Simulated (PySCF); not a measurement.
The aim was a calculation of O₂Ti, singlet, at a GFN2-xTB geometry (such geometries of metal compounds can be far from the true shape) with PySCF with HF/6-31G.

Input for PySCF:
```python
from pyscf import gto, scf

mol = gto.M(
    atom='''
Ti    0.238994    0.045731    0.286556
O     0.695269    0.116723   -1.276621
O    -1.352503   -0.242482    0.488593
''',
    basis='6-31g',
    charge=0,
    spin=0,
    verbose=3,
)

mf = scf.RHF(mol)
mf.max_cycle = 2
mf.kernel()
mf.analyze()
```

It wrote (shortened):

```
SCF not converged.
SCF energy = -993.047564573662
**** MO energy ****
MO #1   energy= -184.066679465726  occ= 2
MO #2   energy= -22.2272386640648  occ= 2
MO #3   energy= -19.8239720041107  occ= 2
MO #4   energy= -19.8239641665915  occ= 2
MO #5   energy= -18.5992259546797  occ= 2
MO #6   energy= -18.5980920243696  occ= 2
MO #7   energy= -18.5969028067999  occ= 2
MO #8   energy= -3.44873286047447  occ= 2
MO #9   energy= -2.33982916691917  occ= 2
MO #10  energy= -2.33949697156085  occ= 2
MO #11  energy= -2.33618913356109  occ= 2
MO #12  energy= -0.973359658474368 occ= 2
MO #13  energy= -0.964905897707948 occ= 2
MO #14  energy= -0.420394490926359 occ= 2
MO #15  energy= -0.40838295042791  occ= 2
MO #16  energy= -0.405930107901952 occ= 2
MO #17  energy= -0.351683008350469 occ= 2
MO #18  energy= -0.323040909536208 occ= 2
MO #19  energy= -0.18663676143612  occ= 2
MO #20  energy= -0.185985454763768 occ= 0
MO #21  energy= -0.162054334716707 occ= 0
MO #22  energy= -0.12709635039793  occ= 0
MO #23  energy= -0.00248800334487553 occ= 0
MO #24  energy= 0.0275618615913085 occ= 0
MO #25  energy= 0.0625181963363954 occ= 0
MO #26  energy= 0.0689422533597224 occ= 0
MO #27  energy= 0.104868041830358  occ= 0
 ** Mulliken atomic charges  **
charge of    0Ti =     -2.86877
charge of    1O =      1.43438
charge of    2O =      1.43439
Dipole moment(X, Y, Z, Debye): -7.23119, -1.38366, -8.67022
```

Problem. What went wrong, and how is it mended?

Solution. max_cycle is too small for the SCF. The run doesn't converge: `SCF not converged.`. Mend: leave the default of 50.
```diff
 mf = scf.RHF(mol)
-mf.max_cycle = 2
 mf.kernel()
```
The mended run converges to -997.97430 Eh.
